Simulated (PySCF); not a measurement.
C4H12Al2F2, neutral, multiplicity 1. Atoms are numbered in the order given.

```xyz
20

Al     0.0000     0.0000     1.4207
Al     0.0000     0.0000    -1.4207
F     -1.1879     0.0000     0.0000
C      0.0000     1.7520     2.2629
H      0.8852     1.8934     2.9053
H      0.0000     2.5655     1.5194
H     -0.8852     1.8934     2.9053
C      0.0000    -1.7520     2.2629
H      0.8852    -1.8934     2.9053
H     -0.8852    -1.8934     2.9053
H      0.0000    -2.5655     1.5194
F      1.1879     0.0000     0.0000
C      0.0000     1.7520    -2.2629
H      0.8852     1.8934    -2.9053
H     -0.8852     1.8934    -2.9053
H      0.0000     2.5655    -1.5194
C      0.0000    -1.7520    -2.2629
H      0.8852    -1.8934    -2.9053
H      0.0000    -2.5655    -1.5194
H     -0.8852    -1.8934    -2.9053
```

Coordinates come from a PBE0-D3(BJ)/def2-SVP optimisation. The isomer is the one that the SMILES or the coordinates give; other isomers of the formula were not compared.

Calculation: ωB97X/def2-SVP in PySCF.

Atomic charges (e):

```tsv
atom	Löwdin	meta-Löwdin
Al1	0.56	1.02
Al2	0.56	1.02
F3	-0.16	-0.46
C4	-0.32	-0.61
H5	0.04	0.11
H6	0.04	0.11
H7	0.04	0.11
C8	-0.32	-0.61
H9	0.04	0.11
H10	0.04	0.11
H11	0.04	0.11
F12	-0.16	-0.46
C13	-0.32	-0.61
H14	0.04	0.11
H15	0.04	0.11
H16	0.04	0.11
C17	-0.32	-0.61
H18	0.04	0.11
H19	0.04	0.11
H20	0.04	0.11
```
